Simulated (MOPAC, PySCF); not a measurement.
C₈H₇NS, SMILES `c1c[nH]c(-c2cccs2)c1` (N–C–C–S torsion 0°), neutral singlet in the gas phase. 

Cartesian coordinates (Å):
```xyz
17

C      2.7131     1.0939     0.4198
C      2.9213    -0.2212     0.0532
N      1.7006    -0.8018    -0.1263
C      0.6987     0.1048     0.1148
C     -0.7052    -0.2256     0.0031
C     -1.7968     0.5903     0.2176
C     -3.0366    -0.0713     0.0151
C     -2.8885    -1.3825    -0.3512
S     -1.2280    -1.8178    -0.4511
C      1.3136     1.3027     0.4596
H      3.4884     1.8259     0.6359
H      3.8409    -0.7830    -0.0922
H      1.5511    -1.7638    -0.3985
H     -1.7026     1.6357     0.5125
H     -4.0091     0.4077     0.1365
H     -3.6587    -2.1203    -0.5689
H      0.7976     2.2263     0.7120
```
Charge 0, spin multiplicity 1.

All levels are single points at this geometry (PBE0-D3(BJ)/def2-SVP); Pople sets use spherical d functions. Orbital energies aren't observables, and empty levels follow the basis.

HF/STO-3G in PySCF gives HOMO (eV) = -5.16.

### Question
Estimate the HOMO (eV) from each of these levels: ωB97X-D3(BJ)/def2-TZVP in PySCF; B3LYP/3-21G in PySCF; B3LYP/LANL2DZ in PySCF; PBE/6-31G* in PySCF; HF/3-21G in PySCF; HF/6-31G* in PySCF; AM1 in MOPAC; PM6 in MOPAC.

### Answer

```csv
level,HOMO (eV)
ωB97X-D3(BJ)/def2-TZVP in PySCF,-7.59
B3LYP/3-21G in PySCF,-5.12
B3LYP/LANL2DZ in PySCF,-5.30
PBE/6-31G* in PySCF,-4.33
HF/3-21G in PySCF,-7.19
HF/6-31G* in PySCF,-6.98
AM1 in MOPAC,-8.27
PM6 in MOPAC,-8.48
```
